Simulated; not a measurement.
The numbers below are computed, except where a source is named.
Numerical settings for the curium ion Cm2+, [Rn] 5f8. Level of theory: Dirac Kohn-Sham, PBEsol, spin-unpolarised, spherical densities, finite nucleus; open shells are shared between the two j in proportion to 2j + 1; Fermi nuclear charge, rms radius 5.8153 fm (a radial shooting solver on a logarithmic mesh with Libxc functionals). The defaults (mesh step 0.008 in ln r, mesh end at 40 bohr or more with all orbitals vanishing there, Anderson mixing 0.5 over 9 steps, residual threshold near 1e-9 with the energy settled to 1e-9 hartree or 1e-11 of itself, here a cap of 59 iterations) give E = -31331.310 hartree and 5f7/2 at -16.142 eV in 15 iterations. Run on one thread of a shared host, so times are rough (Intel(R) Xeon(R) Platinum 8559C): 0.19 s of CPU time, 0.19 s wall, 15 iterations on 2299 mesh points. Changes against that run (0 stands for a change within the tolerance of the run):

| setting | iterations | converged | E (mhartree) | e(5f7/2) (meV) | CPU (s) |
|---|---|---|---|---|---|
| mesh step in ln r 0.012 | 15 | yes | 0 | 0 | 0.13 |
| mesh step in ln r 0.005 | 15 | yes | 0 | 0 | 0.29 |
| mesh step in ln r 0.02 | 15 | yes | +0.00282 | 0 | 0.08 |
| mesh end (bohr) 8 | 15 | yes | +0.0296 | +2.85 | 0.21 |
| mesh end (bohr) 1 | 14 | level above zero | +3.79e+05 | +5.11e+05 | 0.15 |
| residual threshold 0.01 | 9 | yes | +0.0138 | -47.2 | 0.14 |
| residual threshold 1e-16 | 59 | no | 0 | 0 | 0.38 |
| mixing 2.5 | 16 | yes | 0 | 0 | 0.2 |
| linear mixing, mixing 1 | 59 | no | +5.48e+05 | -1.34e+06 | 2.5 |
| linear mixing, mixing 0.2 | 59 | no | 0 | -0.0112 | 0.57 |
| mixing history 20 | 22 | yes | 0 | 0 | 0.25 |
| iteration cap 5 | 5 | no | +31 | -1.81e+03 | 0.08 |

Settled on a wrong energy, with an occupied level pushed above zero by the early mesh end: mesh end (bohr) 1 (+379 hartree). Apart from these: no run marked as converged misses the energy by more than 1 mhartree. A mesh that ends early acts as a hard wall.
